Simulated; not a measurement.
All-electron atom: Mt in [Rn] 5f14 6d7 7s2 (a chosen configuration; the ground configuration is not known). Method: scalar-relativistic Kohn-Sham, r2SCAN, spin-polarised, spherical densities, finite nucleus; open shells are filled with parallel spins first (spin-orbit coupling, left out, can overturn this in heavy ions); meta-GGA in the generalised Kohn-Sham scheme; Fermi nuclear charge, rms radius 6.02 fm (estimated from 0.836 A^(1/3) + 0.57 fm); computed with a radial shooting solver on a logarithmic mesh with Libxc functionals.

Unscreened Slater integrals over Kohn-Sham orbitals (eV). They are taken over the spin-up orbitals.

| integral | value |
|---|---|
| F0(6d,6d) | 12.690 |
| F2(6d,6d) | 6.6086 |
| F4(6d,6d) | 4.3694 |
| F0(6d,7s) | 10.487 |
| G2(6d,7s) | 3.8230 |
| F0(6d,5f) | 16.156 |
| F2(6d,5f) | 4.5766 |
| F4(6d,5f) | 2.2425 |
| G1(6d,5f) | 1.6302 |
| G3(6d,5f) | 1.4208 |
| G5(6d,5f) | 1.1326 |
| F0(7s,7s) | 9.3569 |
| F0(7s,5f) | 12.027 |
| G3(7s,5f) | 0.51066 |
| F0(5f,5f) | 31.675 |
| F2(5f,5f) | 16.075 |
| F4(5f,5f) | 10.682 |
| F6(5f,5f) | 7.9242 |

Derived for the open shells (J is the average intra-shell exchange parameter used in DFT+U). 6d: Racah B = F2/49 - 5 F4/441 = 0.08533 eV, C = 35 F4/441 = 0.3468 eV, C/B = 4.06, F4/F2 = 0.661, J = (F2 + F4)/14 = 0.7841 eV.

The run behind this took 0.37 s of wall time on one thread (processor not recorded).
